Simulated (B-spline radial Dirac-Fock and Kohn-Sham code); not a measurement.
**Magnetic form factor of the 5d shell of Cf²³⁺**

System: the Cf²³⁺ ion in the configuration [Xe] 4f14 5d7.

Calculated with a radial B-spline solver, using Dirac-Fock densities. ⟨j_K⟩ is the integral of the 5d radial density with the spherical Bessel function j_K(4πsr), s = sin θ/λ.

```
s (Å⁻¹)     ⟨j0⟩     ⟨j2⟩    ⟨j4⟩
      0   1.0000   0.0000  0.0000
   0.08   0.9744   0.0102  0.0000
    0.1   0.9602   0.0158  0.0001
   0.11   0.9521   0.0190  0.0001
   0.13   0.9336   0.0262  0.0002
   0.16   0.9009   0.0389  0.0005
   0.19   0.8627   0.0535  0.0011
   0.22   0.8196   0.0696  0.0019
   0.26   0.7560   0.0928  0.0035
    0.3   0.6869   0.1170  0.0059
   0.35   0.5958   0.1472  0.0103
   0.42   0.4660   0.1859  0.0192
   0.49   0.3419   0.2167  0.0314
   0.57   0.2166   0.2383  0.0489
   0.67   0.0947   0.2426  0.0738
   0.79   0.0047   0.2175  0.1029
   0.93  -0.0328   0.1612  0.1272
   1.09  -0.0199   0.0885  0.1344
   1.28   0.0198   0.0229  0.1152
   1.51   0.0509  -0.0096  0.0707
```

Radial moments of the shell: ⟨r²⟩ = 0.5486, ⟨r⁴⟩ = 0.4216, ⟨r⁶⟩ = 0.4179 in powers of bohr.
